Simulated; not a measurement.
Nudged elastic band run: ClH$_{7}$W

Input file:

```yaml
crystal:
  periodic: [false, false, false]
  atoms:
    - { symbol: W, position_ang: [-0.204022, -0.289884, 0.109736] }
    - { symbol: Cl, position_ang: [-0.340811, -0.508445, 2.34521] }
    - { symbol: H, position_ang: [1.35961, -0.116481, -0.490155] }
    - { symbol: H, position_ang: [0.187849, 1.251696, -0.440191] }
    - { symbol: H, position_ang: [-1.473704, 0.575479, -0.578842] }
    - { symbol: H, position_ang: [0.420847, -1.641816, -0.67547] }
    - { symbol: H, position_ang: [-1.329123, -1.214474, -0.734815] }
    - { symbol: H, position_ang: [1.99623, 2.383969, 1.538735] }
    - { symbol: H, position_ang: [1.824625, 2.103356, 2.224992] }
basis:
  gaussian: { orbitals: def2-SVP }
hamiltonian:
  xc: b3lyp
  dispersion: d4
neb:
  order_check: false
  images: 7
  f_tol: 0.05
  max_iterations: 60
  final_atoms:
    - { symbol: W, position_ang: [0.06830377, 0.09744794, -0.49469584] }
    - { symbol: Cl, position_ang: [0.44347382, 0.39522962, 2.62952061] }
    - { symbol: H, position_ang: [1.52256746, -0.5254004, 0.07629651] }
    - { symbol: H, position_ang: [-0.5848777, 1.51362049, 0.13511535] }
    - { symbol: H, position_ang: [-1.35507825, -0.09594897, 0.3798161] }
    - { symbol: H, position_ang: [-0.0533288, -1.35541795, 0.34349705] }
    - { symbol: H, position_ang: [-0.14044552, -0.06876609, -2.21314876] }
    - { symbol: H, position_ang: [1.20676367, 1.26147874, -0.05732113] }
    - { symbol: H, position_ang: [1.33412256, 1.32115662, 2.50012011] }
  initial_path:
    images:
      - { positions_ang: [[-0.204022, -0.289884, 0.109736], [-0.340811, -0.508445, 2.34521], [1.35961, -0.116481, -0.490155], [0.187849, 1.251696, -0.440191], [-1.473704, 0.575479, -0.578842], [0.420847, -1.641816, -0.67547], [-1.329123, -1.214474, -0.734815], [1.99623, 2.383969, 1.538735], [1.824625, 2.103356, 2.224992]] }
      - { positions_ang: [[-0.15706025, -0.21894718, 0.08668405], [-0.23009448, -0.36978771, 2.44752654], [1.44526226, -0.09017947, -0.38176735], [0.13777222, 1.3671575, -0.33401991], [-1.53892025, 0.43135961, -0.41121631], [0.31066229, -1.66281585, -0.49396175], [-1.01944035, -0.92060062, -0.97625024], [1.83231256, 2.1341525, 1.2965619], [1.661007, 1.87306121, 2.06564308]] }
      - { positions_ang: [[-0.11009849, -0.14801035, 0.06363209], [-0.11937797, -0.23113041, 2.54984307], [1.53091451, -0.06387793, -0.27337969], [0.08769544, 1.48261901, -0.22784881], [-1.6041365, 0.28724023, -0.24359063], [0.20047758, -1.68381571, -0.3124535], [-0.70975769, -0.62672724, -1.21768547], [1.66839512, 1.88433599, 1.05438879], [1.49738901, 1.64276641, 1.90629415]] }
      - { positions_ang: [[-0.06313674, -0.07707353, 0.04058014], [-0.00866145, -0.09247312, 2.65215961], [1.61656677, -0.0375764, -0.16499204], [0.03761866, 1.59808051, -0.12167772], [-1.66935274, 0.14312084, -0.07596494], [0.09029286, -1.70481556, -0.13094526], [-0.40007504, -0.33285385, -1.45912071], [1.50447768, 1.63451949, 0.81221569], [1.33377101, 1.41247162, 1.74694523]] }
      - { positions_ang: [[-0.01617498, -0.0061367, 0.01752818], [0.10205506, 0.04618418, 2.75447615], [1.70221902, -0.01127487, -0.05660438], [-0.01245812, 1.71354201, -0.01550663], [-1.73456899, -0.00099854, 0.09166074], [-0.01989185, -1.72581542, 0.05056299], [-0.09039239, -0.03898047, -1.70055595], [1.34056023, 1.38470298, 0.57004258], [1.17015301, 1.18217683, 1.58759631]] }
      - { positions_ang: [[0.0049447, 0.01975946, -0.11052782], [0.18740975, 0.13344554, 2.72323726], [1.65730613, -0.13980625, -0.02337916], [-0.15556302, 1.66356163, 0.02214887], [-1.63969631, -0.02473615, 0.16369958], [-0.02825108, -1.63321605, 0.12379651], [-0.10290567, -0.04642687, -1.82870415], [1.30711109, 1.35389692, 0.41320165], [1.2111454, 1.21692177, 1.81572726]] }
      - { positions_ang: [[0.02606439, 0.04565562, -0.23858383], [0.27276444, 0.2207069, 2.69199838], [1.61239324, -0.26833763, 0.00984606], [-0.29866791, 1.61358125, 0.05980436], [-1.54482362, -0.04847376, 0.23573842], [-0.03661032, -1.54061669, 0.19703002], [-0.11541895, -0.05387328, -1.95685235], [1.27366195, 1.32309086, 0.25636073], [1.25213779, 1.25166672, 2.04385821]] }
      - { positions_ang: [[0.04718408, 0.07155178, -0.36663983], [0.35811913, 0.30796826, 2.6607595], [1.56748035, -0.39686901, 0.04307129], [-0.44177281, 1.56360087, 0.09745985], [-1.44995094, -0.07221137, 0.30777726], [-0.04496956, -1.44801732, 0.27026354], [-0.12793224, -0.06131968, -2.08500055], [1.24021281, 1.2922848, 0.0995198], [1.29313018, 1.28641167, 2.27198916]] }
      - { positions_ang: [[0.06830377, 0.09744794, -0.49469584], [0.44347382, 0.39522962, 2.62952061], [1.52256746, -0.5254004, 0.07629651], [-0.5848777, 1.51362049, 0.13511535], [-1.35507825, -0.09594897, 0.3798161], [-0.0533288, -1.35541795, 0.34349705], [-0.14044552, -0.06876609, -2.21314876], [1.20676367, 1.26147874, -0.05732113], [1.33412256, 1.32115662, 2.50012011]] }
```

Run as:

```bash
$ dft run input.yaml --threads 2 --pin off --max-ram 3072MiB --backend cpu --events-out ev --progress --plain --runs-dir out
```

Output, in part (warnings, iteration lines):

```
NEB end point (image 0): max|allowed force component| = 2.084e-2 eV/Å (the criterion of neb.relax_end_points is 1.000e-2)
NEB end point (image 8): max|allowed force component| = 2.687e-3 eV/Å (the criterion of neb.relax_end_points is 1.000e-2)
NEB iter   1: max|band force component| = 1.394e1 eV/Å  barrier→ = 6.5992 eV  barrier← = 5.0052 eV  Δτ_max = 0.2000 Å  (321 SCF iters)
NEB iter   2: max|band force component| = 6.142e0 eV/Å  barrier→ = 4.4795 eV  barrier← = 2.8856 eV  Δτ_max = 0.2000 Å  (274 SCF iters)
NEB iter   3: max|band force component| = 3.035e0 eV/Å  barrier→ = 4.7852 eV  barrier← = 3.1912 eV  Δτ_max = 0.2000 Å  (264 SCF iters)
NEB iter   4: max|band force component| = 2.520e0 eV/Å  barrier→ = 4.3484 eV  barrier← = 2.7544 eV  Δτ_max = 0.2000 Å  (252 SCF iters)
NEB iter   5: max|band force component| = 7.007e0 eV/Å  barrier→ = 3.0373 eV  barrier← = 1.4434 eV  Δτ_max = 0.1023 Å  (246 SCF iters)
NEB iter   6: max|band force component| = 2.732e0 eV/Å  barrier→ = 2.8816 eV  barrier← = 1.2877 eV  Δτ_max = 0.2000 Å  (235 SCF iters)
NEB iter   7: max|band force component| = 1.087e0 eV/Å  barrier→ = 3.3344 eV  barrier← = 1.7405 eV  Δτ_max = 0.1977 Å  (239 SCF iters)
NEB iter   8: max|band force component| = 8.114e-1 eV/Å  barrier→ = 3.1158 eV  barrier← = 1.5219 eV  Δτ_max = 0.2000 Å  (230 SCF iters)
NEB iter   9: max|band force component| = 2.092e0 eV/Å  barrier→ = 2.7375 eV  barrier← = 1.1435 eV  Δτ_max = 0.1027 Å  (236 SCF iters)
NEB iter  10: max|band force component| = 1.189e0 eV/Å  barrier→ = 2.5977 eV  barrier← = 1.0037 eV  Δτ_max = 0.1005 Å  (232 SCF iters)
NEB iter  11: max|band force component| = 6.054e-1 eV/Å  barrier→ = 2.4854 eV  barrier← = 0.8915 eV  Δτ_max = 0.1008 Å  (221 SCF iters)
NEB iter  12: max|band force component| = 4.794e-1 eV/Å  barrier→ = 2.3672 eV  barrier← = 0.7733 eV  CI = image 6  Δτ_max = 0.1013 Å  (225 SCF iters)
NEB iter  13: max|band force component| = 6.513e-1 eV/Å  barrier→ = 2.3332 eV  barrier← = 0.7392 eV  CI = image 6  Δτ_max = 0.0503 Å  (224 SCF iters)
NEB iter  14: max|band force component| = 6.682e-1 eV/Å  barrier→ = 2.3613 eV  barrier← = 0.7674 eV  CI = image 6  Δτ_max = 0.0503 Å  (222 SCF iters)
NEB iter  15: max|band force component| = 7.771e-1 eV/Å  barrier→ = 2.4023 eV  barrier← = 0.8084 eV  CI = image 6  Δτ_max = 0.0502 Å  (223 SCF iters)
NEB iter  16: max|band force component| = 5.679e-1 eV/Å  barrier→ = 2.3815 eV  barrier← = 0.7875 eV  CI = image 6  Δτ_max = 0.0507 Å  (222 SCF iters)
NEB iter  17: max|band force component| = 5.629e-1 eV/Å  barrier→ = 2.4220 eV  barrier← = 0.8280 eV  CI = image 6  Δτ_max = 0.1018 Å  (226 SCF iters)
NEB iter  18: max|band force component| = 5.643e-1 eV/Å  barrier→ = 2.4700 eV  barrier← = 0.8760 eV  CI = image 6  Δτ_max = 0.0999 Å  (215 SCF iters)
NEB iter  19: max|band force component| = 6.527e-1 eV/Å  barrier→ = 2.5007 eV  barrier← = 0.9067 eV  CI = image 6  Δτ_max = 0.0501 Å  (224 SCF iters)
NEB iter  20: max|band force component| = 5.123e-1 eV/Å  barrier→ = 2.5009 eV  barrier← = 0.9069 eV  CI = image 6  Δτ_max = 0.1001 Å  (226 SCF iters)
NEB iter  21: max|band force component| = 2.720e-1 eV/Å  barrier→ = 2.4989 eV  barrier← = 0.9049 eV  CI = image 6  Δτ_max = 0.0981 Å  (225 SCF iters)
NEB iter  22: max|band force component| = 2.996e-1 eV/Å  barrier→ = 2.4830 eV  barrier← = 0.8890 eV  CI = image 6  Δτ_max = 0.0501 Å  (224 SCF iters)
NEB iter  23: max|band force component| = 2.895e-1 eV/Å  barrier→ = 2.4901 eV  barrier← = 0.8962 eV  CI = image 6  Δτ_max = 0.0504 Å  (221 SCF iters)
NEB iter  24: max|band force component| = 1.895e-1 eV/Å  barrier→ = 2.4616 eV  barrier← = 0.8676 eV  CI = image 6  Δτ_max = 0.1014 Å  (225 SCF iters)
NEB iter  25: max|band force component| = 1.998e-1 eV/Å  barrier→ = 2.4570 eV  barrier← = 0.8630 eV  CI = image 6  Δτ_max = 0.0503 Å  (217 SCF iters)
NEB iter  26: max|band force component| = 4.317e-1 eV/Å  barrier→ = 2.4538 eV  barrier← = 0.8599 eV  CI = image 6  Δτ_max = 0.0251 Å  (225 SCF iters)
NEB iter  27: max|band force component| = 3.035e-1 eV/Å  barrier→ = 2.4523 eV  barrier← = 0.8584 eV  CI = image 6  Δτ_max = 0.0125 Å  (219 SCF iters)
NEB iter  28: max|band force component| = 1.568e-1 eV/Å  barrier→ = 2.4520 eV  barrier← = 0.8581 eV  CI = image 6  Δτ_max = 0.0250 Å  (211 SCF iters)
NEB iter  29: max|band force component| = 3.487e-1 eV/Å  barrier→ = 2.4515 eV  barrier← = 0.8575 eV  CI = image 6  Δτ_max = 0.0125 Å  (214 SCF iters)
NEB iter  30: max|band force component| = 1.031e-1 eV/Å  barrier→ = 2.4514 eV  barrier← = 0.8574 eV  CI = image 6  Δτ_max = 0.0251 Å  (202 SCF iters)
NEB iter  31: max|band force component| = 8.025e-2 eV/Å  barrier→ = 2.4514 eV  barrier← = 0.8574 eV  CI = image 6  Δτ_max = 0.0250 Å  (187 SCF iters)
NEB iter  32: max|band force component| = 3.579e-1 eV/Å  barrier→ = 2.4514 eV  barrier← = 0.8574 eV  CI = image 6  Δτ_max = 0.0125 Å  (178 SCF iters)
NEB iter  33: max|band force component| = 2.785e-1 eV/Å  barrier→ = 2.4514 eV  barrier← = 0.8574 eV  CI = image 6  Δτ_max = 0.0062 Å  (185 SCF iters)
NEB iter  34: max|band force component| = 1.971e-1 eV/Å  barrier→ = 2.4514 eV  barrier← = 0.8574 eV  CI = image 6  Δτ_max = 0.0063 Å  (182 SCF iters)
NEB iter  35: max|band force component| = 8.498e-1 eV/Å  barrier→ = 2.4514 eV  barrier← = 0.8574 eV  CI = image 6  Δτ_max = 0.0031 Å  (172 SCF iters)
NEB iter  36: max|band force component| = 2.229e-1 eV/Å  barrier→ = 2.4514 eV  barrier← = 0.8574 eV  CI = image 6  Δτ_max = 0.0062 Å  (168 SCF iters)
NEB iter  37: max|band force component| = 8.120e-2 eV/Å  barrier→ = 2.4514 eV  barrier← = 0.8574 eV  CI = image 6  Δτ_max = 0.0062 Å  (175 SCF iters)
NEB iter  38: max|band force component| = 8.223e-2 eV/Å  barrier→ = 2.4514 eV  barrier← = 0.8574 eV  CI = image 6  Δτ_max = 0.0063 Å  (175 SCF iters)
NEB iter  39: max|band force component| = 8.697e-2 eV/Å  barrier→ = 2.4514 eV  barrier← = 0.8574 eV  CI = image 6  Δτ_max = 0.0063 Å  (173 SCF iters)
NEB iter  40: max|band force component| = 8.205e-2 eV/Å  barrier→ = 2.4514 eV  barrier← = 0.8574 eV  CI = image 6  Δτ_max = 0.0063 Å  (172 SCF iters)
NEB iter  41: max|band force component| = 8.354e-2 eV/Å  barrier→ = 2.4514 eV  barrier← = 0.8574 eV  CI = image 6  Δτ_max = 0.0063 Å  (172 SCF iters)
NEB iter  42: max|band force component| = 9.369e-1 eV/Å  barrier→ = 2.4514 eV  barrier← = 0.8574 eV  CI = image 6  Δτ_max = 0.0031 Å  (175 SCF iters)
NEB iter  43: max|band force component| = 5.686e-1 eV/Å  barrier→ = 2.4514 eV  barrier← = 0.8574 eV  CI = image 6  Δτ_max = 0.0031 Å  (164 SCF iters)
NEB iter  44: max|band force component| = 1.598e-1 eV/Å  barrier→ = 2.4514 eV  barrier← = 0.8574 eV  CI = image 6  Δτ_max = 0.0063 Å  (169 SCF iters)
NEB iter  45: max|band force component| = 2.643e-1 eV/Å  barrier→ = 2.4514 eV  barrier← = 0.8574 eV  CI = image 6  Δτ_max = 0.0031 Å  (170 SCF iters)
NEB iter  46: max|band force component| = 9.145e-2 eV/Å  barrier→ = 2.4514 eV  barrier← = 0.8574 eV  CI = image 6  Δτ_max = 0.0063 Å  (161 SCF iters)
NEB iter  47: max|band force component| = 9.371e-2 eV/Å  barrier→ = 2.4514 eV  barrier← = 0.8574 eV  CI = image 6  Δτ_max = 0.0125 Å  (172 SCF iters)
NEB iter  48: max|band force component| = 1.033e-1 eV/Å  barrier→ = 2.4514 eV  barrier← = 0.8574 eV  CI = image 6  Δτ_max = 0.0125 Å  (177 SCF iters)
NEB iter  49: max|band force component| = 1.091e-1 eV/Å  barrier→ = 2.4514 eV  barrier← = 0.8574 eV  CI = image 6  Δτ_max = 0.0125 Å  (180 SCF iters)
NEB iter  50: max|band force component| = 1.755e-1 eV/Å  barrier→ = 2.4514 eV  barrier← = 0.8574 eV  CI = image 6  Δτ_max = 0.0063 Å  (168 SCF iters)
NEB iter  51: max|band force component| = 3.781e-1 eV/Å  barrier→ = 2.4514 eV  barrier← = 0.8574 eV  CI = image 6  Δτ_max = 0.0031 Å  (179 SCF iters)
NEB iter  52: max|band force component| = 1.135e-1 eV/Å  barrier→ = 2.4514 eV  barrier← = 0.8574 eV  CI = image 6  Δτ_max = 0.0016 Å  (170 SCF iters)
NEB iter  53: max|band force component| = 1.668e-1 eV/Å  barrier→ = 2.4514 eV  barrier← = 0.8574 eV  CI = image 6  Δτ_max = 0.0008 Å  (158 SCF iters)
NEB iter  54: max|band force component| = 1.151e-1 eV/Å  barrier→ = 2.4514 eV  barrier← = 0.8574 eV  CI = image 6  Δτ_max = 0.0016 Å  (152 SCF iters)
NEB iter  55: max|band force component| = 1.131e-1 eV/Å  barrier→ = 2.4514 eV  barrier← = 0.8574 eV  CI = image 6  Δτ_max = 0.0031 Å  (159 SCF iters)
NEB iter  56: max|band force component| = 1.163e-1 eV/Å  barrier→ = 2.4514 eV  barrier← = 0.8574 eV  CI = image 6  Δτ_max = 0.0063 Å  (166 SCF iters)
NEB iter  57: max|band force component| = 1.965e-1 eV/Å  barrier→ = 2.4514 eV  barrier← = 0.8574 eV  CI = image 6  Δτ_max = 0.0031 Å  (165 SCF iters)
NEB iter  58: max|band force component| = 1.829e-1 eV/Å  barrier→ = 2.4514 eV  barrier← = 0.8574 eV  CI = image 6  Δτ_max = 0.0016 Å  (159 SCF iters)
NEB iter  59: max|band force component| = 1.233e-1 eV/Å  barrier→ = 2.4514 eV  barrier← = 0.8574 eV  CI = image 6  Δτ_max = 0.0031 Å  (148 SCF iters)
NEB iter  60: max|band force component| = 1.233e-1 eV/Å  barrier→ = 2.4514 eV  barrier← = 0.8574 eV  CI = image 6  Δτ_max = 0.0031 Å  (158 SCF iters)
Error: NEB band did not converge after 60 iterations: max|band force component| = 1.23e-1 eV/Å (threshold 5.0e-2); raise `neb.max_iterations` in a new run, which can start from the last band evaluated (`neb.initial_path`, with `crystal.atoms` and `neb.final_atoms` set to its first and last images), …
```

It did not converge within its limit. The band didn't meet its force threshold, so its energies are provisional: the largest band force was still 0.12 eV/Å, and over the last iterations the top stayed at 2.45 eV. Inner images lie below an end point, which means an intermediate or an end that isn't the lowest structure nearby. The orbitals stay closed-shell, which can raise the energy where a bond breaks towards radicals; this wasn't checked here.

Final band (atoms are numbered from 1 in the order of the input):

| image | path coordinate (Å) | energy (kcal/mol) | H8–H9 (Å) | W1–H8 (Å) | Cl2–H9 (Å) |
| --- | --- | --- | --- | --- | --- |
| 0 | 0.00 | 0.0 | 0.76 | 3.75 | 3.39 |
| 1 | 1.54 | 2.8 | 0.76 | 2.67 | 2.92 |
| 2 | 3.08 | 4.7 | 0.83 | 1.92 | 2.99 |
| 3 | 4.62 | -8.8 | 1.84 | 1.83 | 3.17 |
| 4 | 6.16 | 6.3 | 1.10 | 1.81 | 3.13 |
| 5 | 7.70 | 17.5 | 0.78 | 2.19 | 2.76 |
| 6 | 9.23 | 56.5 | 0.84 | 1.98 | 1.99 |
| 7 | 10.20 | 39.7 | 1.54 | 1.73 | 1.33 |
| 8 | 11.16 | 36.8 | 2.56 | 1.69 | 1.29 |

Time of the run: 15 min on 2 threads of Arm Neoverse V1 (shared host), peak memory 0.18 GiB.
